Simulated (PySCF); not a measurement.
# Nuclear quadrupole coupling in sulfolane

Sulfolane, C4H8O2S.
Cartesian coordinates in Å at the PBE0-D3(BJ)/def2-SVP level; atoms count from 1:
```
atom  x, y, z in Å
O1     2.0143    1.1214   -0.5091
S2     1.0168    0.6532    0.4486
O3     1.1565    0.9198    1.8774
C4    -0.6387    1.1767   -0.1024
C5    -1.2279   -0.0409   -0.7970
C6    -0.7699   -1.2658    0.0032
C7     0.7328   -1.1269    0.1879
H8    -1.1858    1.4542    0.8094
H9    -0.4960    2.0577   -0.7413
H10   -2.3239    0.0229   -0.8617
H11   -0.8411   -0.1049   -1.8274
H12   -1.0290   -2.2080   -0.5013
H13   -1.2666   -1.2724    0.9873
H14    1.1491   -1.6466    1.0602
H15    1.2996   -1.3897   -0.7163
```

Field gradients from the PBE0/pcSseg-1 density (PySCF, non-relativistic), principal values in atomic units, ordered |Vxx| ≤ |Vyy| ≤ |Vzz|:

```json
{"atom": "O1", "Vxx": "-0.6672", "Vyy": "-0.8072", "Vzz": "1.4744"}
{"atom": "S2", "Vxx": "0.0068", "Vyy": "0.0430", "Vzz": "-0.0499"}
{"atom": "O3", "Vxx": "-0.6696", "Vyy": "-0.8054", "Vzz": "1.4750"}
```

Task: Find the asymmetry η = (Vxx − Vyy)/Vzz and the couplings χ = eQV/h (234.96 MHz × Q in barn × V in au), with Q(17O) = −0.0256 b, Q(33S) = −0.0678 b.

Result: 
```tsv
atom	environment	nucleus	η	χzz (MHz)	χxx (MHz)	χyy (MHz)
O1	sulfonyl oxygen	17O	0.09	-8.87	4.01	4.86
S2	sulfonyl sulfur	33S	0.73	0.794	-0.109	-0.686
O3	sulfonyl oxygen	17O	0.09	-8.87	4.03	4.84
```

The tensor is traceless: Vxx + Vyy + Vzz = 0.

Task: What is Vzz at O3 in SI units (1 au = 9.71736 × 10²¹ V/m²)?

Result: 1.4750 au = 14.333 × 10²¹ V/m².

Task: And the gradient at the other heavy atoms, for which no coupling is worked out here?

Result: 
```tsv
atom	environment	Vzz (au)	η
C4	sp3 carbon bound to sulfur	0.206	0.36
C5	ring CH2 carbon	0.087	0.88
C6	ring CH2 carbon	0.087	0.88
C7	sp3 carbon bound to sulfur	0.206	0.36
```

Were the hydrogens deuterons (Q(2H) = 0.00286 b), χzz would run from 189 kHz (H11 and H13) to 195 kHz (H12, H10, H14 and H9).

Geometry: PBE0-D3(BJ)/def2-SVP, one conformer, isolated molecule. These gradients aren't converged with respect to the basis.

Time and hardware: the PBE0/pcSseg-1 NMR shielding run behind this (15 atoms in its input) took 33 s on one thread (processor not recorded).
